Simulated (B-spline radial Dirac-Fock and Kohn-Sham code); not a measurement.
## Relativistic shifts of the levels of Pu⁷³⁺

System: Pu⁷³⁺ in the configuration [Ar] 3d3.

Both columns are ΔSCF binding energies of the configuration average from a B-spline atomic structure program: non-relativistic Hartree-Fock with a point nucleus, and Dirac-Fock with a finite nucleus and the Coulomb interaction alone, averaged over the two j levels with weights 2j+1.

```
shell  Hartree-Fock (eV)  Dirac-Fock (eV)  shift (eV)  shift (%)
   1s           111521.9         128637.6   +17115.74     +15.35
   2s            24191.2          29098.9    +4907.66     +20.29
   2p            23626.7          25423.3    +1796.67      +7.60
   3s             9714.9          11184.8    +1469.87     +15.13
   3p             9463.1          10105.2     +642.07      +6.78
   3d             9102.3           9192.4      +90.06      +0.99
```

Relativity binds 1s, 2s, 2p, 3s, 3p, 3d more strongly, among those listed most of all 2s in relative terms.

Values without a named source are computed, but for edge energies of neutral atoms, which are taken from tables.
